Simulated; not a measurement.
Results of a calculation; reference values are marked as such.
All-electron atom: Ds in [Rn] 5f14 6d8 7s1 6f1 (a chosen configuration; the ground configuration is not known).

Code: a radial shooting solver on a logarithmic mesh with Libxc functionals. Model: Dirac Kohn-Sham, LDA (Slater exchange, Perdew-Wang correlation), spin-unpolarised, spherical densities, point nucleus; open shells are shared between the two j in proportion to 2j + 1.

Energy parts (Ry):
part                        energy
total                  -90343.9793
kinetic                129022.1057
electron-nucleus      -250381.2247
Hartree                 32329.8539
exchange-correlation    -1314.7143

Orbitals (lengths in bohr, moments of r in powers of bohr; <r^-3> diverges for s and p1/2; r(max) is where P^2 peaks; r(90%) holds 90 % of the orbital's charge):
orbital,occ.,eigenvalue (Ry),r(90%),<r>,<r^-3>,r(max),small-component weight
1s1/2,2,-13476.88,0.0192,0.01009,-,0.005471,1.99e-01
2s1/2,2,-2714.609,0.0670,0.04147,-,0.03566,4.89e-02
2p1/2,2,-2628.081,0.0568,0.03249,-,0.02364,4.90e-02
2p3/2,4,-1906.151,0.0743,0.04557,69020,0.03535,3.74e-02
3s1/2,2,-722.9508,0.164,0.1098,-,0.1026,1.71e-02
3p1/2,2,-684.5868,0.156,0.1020,-,0.09377,1.70e-02
3p3/2,4,-510.6853,0.188,0.1253,18580,0.1165,1.36e-02
3d3/2,4,-456.2392,0.167,0.1069,3365,0.08817,1.35e-02
3d5/2,6,-425.9944,0.175,0.1133,2275,0.09377,1.28e-02
4s1/2,2,-204.1776,0.339,0.2360,-,0.2274,6.62e-03
4p1/2,2,-186.2525,0.338,0.2322,-,0.2223,6.50e-03
4p3/2,4,-137.0704,0.397,0.2753,5394,0.2643,5.16e-03
4d3/2,4,-110.7736,0.394,0.2668,952.7,0.2502,4.94e-03
4d5/2,6,-102.7243,0.410,0.2783,621.2,0.2611,4.66e-03
4f5/2,6,-68.13809,0.393,0.2578,168.0,0.2138,4.31e-03
4f7/2,8,-65.78818,0.400,0.2632,152.7,0.2184,4.20e-03
5s1/2,2,-52.07896,0.660,0.4687,-,0.4542,2.48e-03
5p1/2,2,-44.30311,0.679,0.4783,-,0.4601,2.36e-03
5p3/2,4,-30.38199,0.800,0.5642,1517,0.5398,1.82e-03
5d3/2,4,-19.52476,0.866,0.5997,239.9,0.5598,1.58e-03
5d5/2,6,-17.54783,0.903,0.6260,152.8,0.5827,1.47e-03
5f5/2,6,-4.88830,1.13,0.7451,29.27,0.6353,1.03e-03
5f7/2,8,-4.49389,1.16,0.7638,26.03,0.6484,9.82e-04
6s1/2,2,-9.35915,1.37,0.9733,-,0.9104,7.05e-04
6p1/2,2,-6.68854,1.49,1.049,-,0.9627,6.06e-04
6p3/2,4,-3.96291,1.85,1.293,275.2,1.163,4.02e-04
6d3/2,3.2,-1.12650,2.66,1.759,24.92,1.431,2.14e-04
6d5/2,4.8,-0.93174,2.89,1.899,14.47,1.523,1.82e-04
6f5/2,0.428571,-0.03224,24.3,17.42,0.0005101,16.25,8.69e-07
6f7/2,0.571429,-0.03224,24.3,17.42,0.0005060,16.25,8.69e-07
7s1/2,1,-1.11094,3.57,2.470,-,2.155,1.05e-04
7p1/2,0,-0.60209,4.46,3.029,-,2.561,6.67e-05
7p3/2,0,-0.37074,5.76,3.898,22.29,3.289,3.97e-05
7d3/2,0,-0.07966,16.1,10.34,0.3824,8.722,4.86e-06
7d5/2,0,-0.07667,16.7,10.94,0.2252,9.497,4.19e-06
7f5/2,0,-0.00101,45.0,30.52,0.0003962,29.77,6.03e-07
7f7/2,0,-0.00100,45.0,30.53,0.0003903,29.77,6.02e-07

The highest occupied level is 6f7/2 at -0.439 eV. The configuration is held as typed, so some empty levels lie below it. Summed over all electrons, <r^2> = 400.1 bohr^2, which gives a Langevin (diamagnetic) susceptibility term of -317 x 10^-6 cm^3/mol. The density falls to 0.001 e/bohr^3 at r = 4.13 bohr.

Timing: the run behind this took 0.19 s of wall time on one thread (processor not recorded).
